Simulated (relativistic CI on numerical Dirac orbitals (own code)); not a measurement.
# Line list: Electric-dipole lines, No²⁷⁺

Method of calculation: Dirac-Coulomb-Breit CI, separate exchange-only KLI orbitals for each configuration, model QED (radiative potential, 1s self-energy scaled to tabulated hydrogen-like ionisation energies), unscaled Slater integrals (own radial code, finite nucleus).

CI space (outside the closed core [Kr] 4d10 4f14): 5s2.5p6.5d7, 5s2.5p6.5d6.5f, 5s2.5p5.5d8, 5s2.5p6.5d6.6s, 5s2.5p6.5d6.5g, 5s.5p6.5d8, 5s2.5p5.5d7.5f, 5s2.5p6.5d6.6p, 5s2.5p6.5d5.5f.6s, 5s2.5p5.5d7.5g, 5s.5p6.5d7.5f, 5s2.5p6.5d5.6s.6p, 5s2.5p6.5d6.6d, 5s2.5p5.5d7.6s, 5s2.5p6.5d6.7s, 5s2.5p6.5d6.6f, 5s2.5p6.5d6.7p, 5s2.5p6.5d6.7f, 5s2.5p6.5d5.6s2, 5s2.5p6.5d4.5f.6s2, 5s2.5p6.5d4.5g.6s2, 5s2.5p5.5d5.5f.6s2, 5p6.5d9, 5p5.5d10, 5p5.5d9.5f, 5p6.5d8.6s, 5p5.5d9.6s, 5p5.5d8.5f.6s. Double excitations out of closed p, d and f shells are left out; levels of such configurations are missing from the list, as are those of other unlisted configurations, and high levels can miss mixing partners. These lack a partner that the ground configuration has and come out too high: 5s2.5p5.5d7.5g.

```
λ vac (Å)                    Lower                          Upper   A (s⁻¹)        gf  Branching (%)
   58.482   5s2.5p6.5d7 4F_9/2 [1]   5s2.5p6.5d6.5f 2F°_7/2 [292]  8.18e+11  3.36e+00           38.9
   58.663   5s2.5p6.5d7 2P_3/2 [2]   5s2.5p6.5d6.5f 2F°_5/2 [316]  1.02e+12  3.15e+00           72.6
   58.764   5s2.5p6.5d7 4F_9/2 [1]  5s2.5p6.5d6.5f 4G°_11/2 [286]  5.80e+12  3.60e+01          100.0
   58.819   5s2.5p6.5d7 2P_3/2 [2]   5s2.5p6.5d6.5f 2F°_5/2 [311]  2.62e+12  8.14e+00           88.9
   58.884   5s2.5p6.5d7 2D_5/2 [3]   5s2.5p6.5d6.5f 2D°_5/2 [329]  4.19e+12  1.31e+01           88.9
   58.912   5s2.5p6.5d7 2D_5/2 [3]   5s2.5p6.5d6.5f 2F°_7/2 [328]  4.75e+12  1.98e+01           97.4
   58.949   5s2.5p6.5d7 4F_9/2 [1]   5s2.5p6.5d6.5f 4F°_9/2 [280]  3.65e+12  1.90e+01           99.6
   58.955   5s2.5p6.5d7 2D_5/2 [3]   5s2.5p6.5d6.5f 2D°_3/2 [326]  2.65e+12  5.52e+00           71.1
   58.980   5s2.5p6.5d7 4F_9/2 [1]   5s2.5p6.5d6.5f 2H°_9/2 [279]  4.96e+11  2.58e+00           89.9
   59.014   5s2.5p6.5d7 2P_3/2 [2]   5s2.5p6.5d6.5f 2P°_1/2 [304]  3.45e+12  3.61e+00           98.5
   59.085   5s2.5p6.5d7 4F_7/2 [4]   5s2.5p6.5d6.5f 4F°_5/2 [395]  2.20e+12  6.90e+00           50.5
   59.085   5s2.5p6.5d7 2P_3/2 [2]   5s2.5p6.5d6.5f 2D°_5/2 [302]  1.50e+12  4.72e+00           50.5
   59.129   5s2.5p6.5d7 4F_9/2 [1]   5s2.5p6.5d6.5f 2G°_9/2 [277]  8.48e+11  4.45e+00           82.8
   59.158   5s2.5p6.5d7 4F_9/2 [1]   5s2.5p6.5d6.5f 4D°_7/2 [276]  2.09e+12  8.77e+00           93.8
   59.169   5s2.5p6.5d7 4F_7/2 [4]   5s2.5p6.5d6.5f 4G°_9/2 [392]  3.82e+12  2.01e+01           73.9
   59.230   5s2.5p6.5d7 4F_9/2 [1]   5s2.5p6.5d6.5f 4D°_7/2 [275]  2.13e+12  8.97e+00           96.1
   59.236   5s2.5p6.5d7 2P_3/2 [2]   5s2.5p6.5d6.5f 2P°_3/2 [298]  2.71e+12  5.69e+00           64.5
   59.693   5s2.5p6.5d7 2H_9/2 [5]   5s2.5p6.5d6.5f 2F°_7/2 [394]  2.23e+12  9.52e+00           58.6
   60.021   5s2.5p6.5d7 4P_5/2 [7]   5s2.5p6.5d6.5f 2F°_7/2 [394]  1.04e+12  4.51e+00           27.4
   60.418  5s2.5p6.5d7 2H_11/2 [9]   5s2.5p6.5d6.5f 4G°_9/2 [392]  1.14e+12  6.25e+00           22.1
```

Terms are leading LS components. Brackets give the number of a level in order of energy, since labels repeat. The list gives strong lines, with weight on those to low levels, without lines whose two gauges differ by over a factor of 2.5, among the lowest 400 of 10858 levels, so that lines to higher ones, which can be the strongest, are missing. Levels whose partners in the same complex of configurations lie outside the list can be far off, and so can their lines. Rates are taken at the computed energies, electric ones in the length gauge.

At this charge energies of transitions that change n are usually good to better than 1 %, and those within a shell (Δn = 0) to a few per cent. Terms inside the open d or f shell come out 10 to 20 % too wide with unscaled integrals.

LS names give the leading component of a level, which can be under half, so a name can repeat, a term be missing and a line seem to break the LS rules.

Cost: the calculation behind this took 7.9 s (wall time) on one thread of AMD EPYC 9B45 (Zen 5). The host was shared with other jobs, which can slow a run.
